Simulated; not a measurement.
Reactions of `BC(F)OC=O`.

Isolated molecules relaxed with PBE0-D4/def2-TZVP; ΔE leaves out vibrations. CCSD(T)/CBS adds triple-zeta CCSD(T) − MP2 to the extrapolated MP2 energy (def2 sets, frozen cores). This one scheme is used for every species. DFT in def2-TZVPP. For Br outer-core shells are correlated without core-valence functions, which leaves a few kJ/mol of doubt a bond. Scalar relativity is left out up to krypton. One conformer a species, not always the lowest. Close contacts that the SMILES don't draw, and that count in the energies: H···Al 1.99 Å in `B[NH][AlH][Cl]`; H···Al 1.92 Å in `B[S][Al]([F])[F]`.

| reaction | CCSD(T)/CBS(def2) (kcal/mol) |
| --- | --- |
| `BC(F)OC=O` + `[SiH3][NH][AlH][Cl]` → `B[NH][AlH][Cl]` + `O=COC(F)[SiH3]` | -13.8 |
| `BC(F)OC=O` + H–F → `BC(F)F` + `O=CO` | 1.7 |
| `BC(F)OC=O` + `[F][Al]([F])[SH]` → `B[S][Al]([F])[F]` + `O=COCF` | -27.2 |
| `BC(F)OC=O` + `C[SiH](O)Br` → `BO[SiH](C)Br` + `O=COCF` | ? |
| `BC(F)OC=O` + `C#C[SiH3]` → `BC#C` + `O=COC(F)[SiH3]` | ? |
| `BC(F)OC=O` + `N[SiH]([SiH3])S` → `BN[SiH]([SiH3])S` + `O=COCF` | -38.6 |
| `BC(F)OC=O` + `CC(F)[SiH3]` → `BC(C)F` + `O=COC(F)[SiH3]` | -1.0 |
| `BC(F)OC=O` + `NC(=O)S` → `BNC(=O)S` + `O=COCF` | -34.4 |
| `BC(F)OC=O` + `CO[SiH](F)[SiH3]` → `B[SiH](F)OC` + `O=COC(F)[SiH3]` | 8.1 |
| `BC(F)OC=O` + `N=CCF` → `BC(=N)CF` + `O=COCF` | ? |

**Question.** Fill in the missing values. (Best estimate.)

**Answer.** The calculation gave: `BC(F)OC=O` + `C[SiH](O)Br` → `BO[SiH](C)Br` + `O=COCF`: -36.6 kcal/mol; `BC(F)OC=O` + `C#C[SiH3]` → `BC#C` + `O=COC(F)[SiH3]`: -1.0 kcal/mol; `BC(F)OC=O` + `N=CCF` → `BC(=N)CF` + `O=COCF`: -2.0 kcal/mol.

Largest T1 diagnostic: 0.016, for `BNC(=O)S`.

Wall times of runs on species here (2 to 13 atoms): PBE0-D4/def2-TZVPP single point (24 runs), 0.15 to 5.5 s each; PBE0-D4/def2-TZVP vibrational analysis (18 runs), 1.2 s to 3.2 min each. They ran on 2 to 4 threads of various AMD EPYC, Arm Neoverse and Intel Xeon processors (where recorded). Some hosts were shared, so the times are rough. The program was a development build.
